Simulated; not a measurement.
Effect of the nuclear size on neutral livermorium, [Rn] 5f14 6d10 7s2 7p4. All-electron calculation, Dirac Kohn-Sham, relativistic LDA (MacDonald-Vosko exchange, VWN5 correlation), spin-unpolarised, spherical densities, finite nucleus; open shells fill j = l - 1/2 first; Fermi nuclear charge, rms radius 6.12 fm. Program: a radial shooting solver on a logarithmic mesh with Libxc functionals. The rms radius is varied about that value; shifts are against it.

rms radius (fm)  total energy shift (eV)  density at nucleus (e/bohr^3)  1s1/2 shift (meV)  2s1/2 shift (meV)  6s1/2 shift (meV)  6p1/2 shift (meV)  7s1/2 shift (meV)  7p1/2 shift (meV)  7p3/2 shift (meV)
5.4124                              -873                      5.587e+07            -302000             -67500               -374              -60.8              -55.6              -4.13               2.95
5.6328                              -602                      5.365e+07            -208000             -46500               -258              -42.0              -38.3              -2.85               2.03
6.1226                                 0                      4.927e+07              0.000              0.000              0.000              0.000              0.000              0.000              0.000
6.6981                               707                      4.496e+07             244000              54500                302               49.6               44.8               3.37              -2.40
6.7777                               805                      4.442e+07             278000              62000                344               56.4               51.0               3.83              -2.73

Slopes of the eigenvalues against <r^2> in GHz/fm^2, as finite differences over the two radii next to the reference (eigenvalue slopes, not the field-shift constants of lines): 1s1/2 8320000, 2s1/2 1860000, 6s1/2 10300, 6p1/2 1690, 7s1/2 1530, 7p1/2 114, 7p3/2 -81.6.

Run times: 5 timed runs behind this needed 0.25 s of wall time each, on one thread (processor not recorded).
